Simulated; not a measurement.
A set of 12 reactions (ligand exchange), with CCSD(T)/CBS values in kJ/mol:

```json
{"reaction": "`F[SiH2][InH2]` + `C=N` → `C=[N][InH2]` + `F[SiH3]`", "ΔE": "17.2"}
{"reaction": "`[SiH3][BH][AlH][SiH3]` + `C[SiH2][AlH][OH]` → `C[SiH2][AlH][O][SiH3]` + `[BH2][AlH][SiH3]`", "ΔE": "-111.3"}
{"reaction": "`[OH][GeH2][TeH]` + `N[SiH](O)O` → `[OH][GeH2][NH][SiH](O)O` + H₂Te", "ΔE": "30.2"}
{"reaction": "`N[SiH2]C=S` + `C=CS` → `C=CS[SiH2]N` + `C=S`", "ΔE": "-63.6"}
{"reaction": "`O[SiH2][SiH2]Cl` + CH₃OH → `CO[SiH2][SiH2]Cl` + H₂O", "ΔE": "-5.3"}
{"reaction": "`C[S][Ag]` + HCl → `[Cl][Ag]` + CH₃SH", "ΔE": "-35.3"}
{"reaction": "`OB(O)c1ccsc1` + H₂Te → `OB(O)[TeH]` + `c1ccsc1`", "ΔE": "-9.4"}
{"reaction": "`[SiH3][AlH][Cl]` + `[SiH3][NH][AlH][Cl]` → `[SiH3][N]([SiH3])[AlH][Cl]` + `[AlH2][Cl]`", "ΔE": "-49.0"}
{"reaction": "`C[Si]1(Cl)CO1` + H₂Se → `C[Si]1([SeH])CO1` + HCl", "ΔE": "31.6"}
{"reaction": "`CB(C)C[SiH3]` + H–F → `CB(C)F` + `C[SiH3]`", "ΔE": "-130.5"}
{"reaction": "`C[CH](C)[Al]([OH])[OH]` + `CNC` → `C[CH](C)[Al]([OH])[N](C)C` + H₂O", "ΔE": "52.4"}
{"reaction": "`NCOC[SiH3]` + `OB(Cl)CF` → `FCB(Cl)O[SiH3]` + `COCN`", "ΔE": "-121.2"}
```

Program: an electronic-structure code. Geometries: PBE0-D4/def2-TZVP. ΔE: electronic, gas phase. CCSD(T)/CBS is the MP2 limit (def2-TZVPP, def2-QZVPP) plus CCSD(T) − MP2 in def2-TZVPP, frozen cores. This one scheme is used for every species. DFT in def2-TZVPP. B3LYP here is the variant with VWN-RPA as its local correlation; programs differ in this. def2 core potentials past Kr. For Ag, Ge, In, Se, Te outer-core shells are correlated without core-valence functions, which leaves a few kJ/mol of doubt a bond. Scalar relativity is left out up to krypton. Each species was taken in one conformer, which may not be the lowest.

Q: Give the mean, mean absolute and largest difference (level minus CCSD(T)/CBS, kJ/mol) for: PBE-D4, PBE0-D4, ωB97M-V, PBE, PBE0, B3LYP, HF/def2-TZVPP, SCS-MP2/def2-TZVPP, CCSD/def2-TZVPP, CCSD(T)/def2-TZVPP, MP2/def2-QZVPP, SCS-MP2/def2-QZVPP, MP2/CBS(def2), CCSD/CBS(def2). (An estimate is asked.)

A: Computed: 
| level | mean | mean absolute | largest |
| --- | --- | --- | --- |
| PBE-D4 | 8.8 | 9.5 | 26.0 |
| PBE0-D4 | 5.8 | 6.0 | 15.4 |
| ωB97M-V | 0.4 | 4.8 | -9.8 |
| PBE | 9.9 | 12.3 | 27.5 |
| PBE0 | 6.8 | 8.6 | 20.2 |
| B3LYP | 3.3 | 7.7 | -26.1 |
| HF/def2-TZVPP | -6.9 | 15.5 | -43.5 |
| SCS-MP2/def2-TZVPP | -3.4 | 5.1 | -12.9 |
| CCSD/def2-TZVPP | -0.7 | 4.1 | -8.5 |
| CCSD(T)/def2-TZVPP | -0.2 | 2.1 | -9.1 |
| MP2/def2-QZVPP | -2.3 | 4.3 | -10.5 |
| SCS-MP2/def2-QZVPP | -3.4 | 4.6 | -13.4 |
| MP2/CBS(def2) | -2.0 | 4.9 | -10.3 |
| CCSD/CBS(def2) | -0.5 | 2.4 | -7.5 |

The largest T1 diagnostic in the set is 0.022, for `C[S][Ag]` (customary mark 0.02).

CCSD(T)/CBS is a level of theory with its own doubt, and the functionals carry their triple-zeta basis error, so these figures describe this set and don't rank the functionals.

Wall times of runs on species here (2 to 22 atoms): PBE-D4/def2-TZVPP single point (45 runs), 0.2 to 16 s each on 2 to 4 threads, plus one NVIDIA H100 GPU for 5 of the runs; wB97M-V/def2-TZVPP single point (45 runs), 0.55 to 37 s each on 2 to 4 threads, plus one NVIDIA H100 GPU for 5 of the runs; MP2/def2-QZVPP single point (28 runs), 5.5 to 67 s each on 2 to 4 threads, plus one NVIDIA H100 GPU for 5 of the runs; PBE0-D4/def2-TZVP vibrational analysis (33 runs), 0.8 s to 4.9 min each on 2 to 4 threads, plus one NVIDIA H100 GPU for one of the runs. They ran on various AMD EPYC, Arm Neoverse and Intel Xeon processors (where recorded). Some hosts and some GPUs were shared, so the times are rough. The program was a development build.
